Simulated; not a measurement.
All-electron atom: Co in [Ar] 3d6 4s2 4d1 (not the ground configuration).

Method: non-relativistic Kohn-Sham, r2SCAN, spin-polarised, spherical densities, point nucleus; open shells are filled with parallel spins first; meta-GGA in the generalised Kohn-Sham scheme; computed with a radial shooting solver on a logarithmic mesh with Libxc functionals.

Energy parts (hartree):
total: -1382.25050
kinetic: 1381.22911
electron-nucleus: -3282.84513
Hartree: 578.13795
exchange-correlation: -58.77242

Orbitals (lengths in bohr, moments of r in powers of bohr; <r^-3> diverges for s and p1/2; r(max) is where P^2 peaks):
[
 {"orbital": "1s up", "occ.": "1", "eigenvalue (hartree)": "-277.5725", "<r^2>": "0.004345", "r(max)": "0.03751", "<r^-3>": "-", "<r^4>": "0.00004823"},
 {"orbital": "1s down", "occ.": "1", "eigenvalue (hartree)": "-277.5730", "<r^2>": "0.004345", "r(max)": "0.03751", "<r^-3>": "-", "<r^4>": "0.00004823"},
 {"orbital": "2s up", "occ.": "1", "eigenvalue (hartree)": "-33.31999", "<r^2>": "0.07883", "r(max)": "0.2159", "<r^-3>": "-", "<r^4>": "0.01083"},
 {"orbital": "2s down", "occ.": "1", "eigenvalue (hartree)": "-33.20896", "<r^2>": "0.07846", "r(max)": "0.2157", "<r^-3>": "-", "<r^4>": "0.01072"},
 {"orbital": "2p up", "occ.": "3", "eigenvalue (hartree)": "-28.92257", "<r^2>": "0.06291", "r(max)": "0.1734", "<r^-3>": "526.9", "<r^4>": "0.008028"},
 {"orbital": "2p down", "occ.": "3", "eigenvalue (hartree)": "-28.83972", "<r^2>": "0.06255", "r(max)": "0.1732", "<r^-3>": "529.2", "<r^4>": "0.007921"},
 {"orbital": "3s up", "occ.": "1", "eigenvalue (hartree)": "-4.34496", "<r^2>": "0.6926", "r(max)": "0.6734", "<r^-3>": "-", "<r^4>": "0.7720"},
 {"orbital": "3s down", "occ.": "1", "eigenvalue (hartree)": "-4.11964", "<r^2>": "0.7009", "r(max)": "0.6752", "<r^-3>": "-", "<r^4>": "0.7940"},
 {"orbital": "3p up", "occ.": "3", "eigenvalue (hartree)": "-3.00727", "<r^2>": "0.7671", "r(max)": "0.6784", "<r^-3>": "67.58", "<r^4>": "1.019"},
 {"orbital": "3p down", "occ.": "3", "eigenvalue (hartree)": "-2.78251", "<r^2>": "0.7827", "r(max)": "0.6812", "<r^-3>": "65.90", "<r^4>": "1.074"},
 {"orbital": "3d up", "occ.": "5", "eigenvalue (hartree)": "-0.81976", "<r^2>": "1.152", "r(max)": "0.6544", "<r^-3>": "6.662", "<r^4>": "3.251"},
 {"orbital": "3d down", "occ.": "1", "eigenvalue (hartree)": "-0.60691", "<r^2>": "1.339", "r(max)": "0.6654", "<r^-3>": "6.224", "<r^4>": "4.862"},
 {"orbital": "4s up", "occ.": "1", "eigenvalue (hartree)": "-0.42401", "<r^2>": "7.131", "r(max)": "2.112", "<r^-3>": "-", "<r^4>": "82.36"},
 {"orbital": "4s down", "occ.": "1", "eigenvalue (hartree)": "-0.39332", "<r^2>": "7.793", "r(max)": "2.211", "<r^-3>": "-", "<r^4>": "96.78"},
 {"orbital": "4p up", "occ.": "0", "eigenvalue (hartree)": "-0.20460", "<r^2>": "11.82", "r(max)": "2.552", "<r^-3>": "4.023", "<r^4>": "248.0"},
 {"orbital": "4p down", "occ.": "0", "eigenvalue (hartree)": "-0.17982", "<r^2>": "11.07", "r(max)": "2.640", "<r^-3>": "3.761", "<r^4>": "195.8"},
 {"orbital": "4d up", "occ.": "1", "eigenvalue (hartree)": "-0.02514", "<r^2>": "103.3", "r(max)": "8.002", "<r^-3>": "0.03630", "<r^4>": "18220"},
 {"orbital": "5s up", "occ.": "0", "eigenvalue (hartree)": "-0.06373", "<r^2>": "70.55", "r(max)": "6.875", "<r^-3>": "-", "<r^4>": "7527"}
]

The highest occupied level is 4d up at -0.684 eV. The configuration is held as typed, so some empty levels lie below it. The density falls to 0.001 e/bohr^3 at r = 4.21 bohr.

Run on one thread of a shared host, so times are rough (Arm Neoverse N1): 0.24 s of CPU time, 0.24 s wall, 11 iterations on 2725 mesh points.
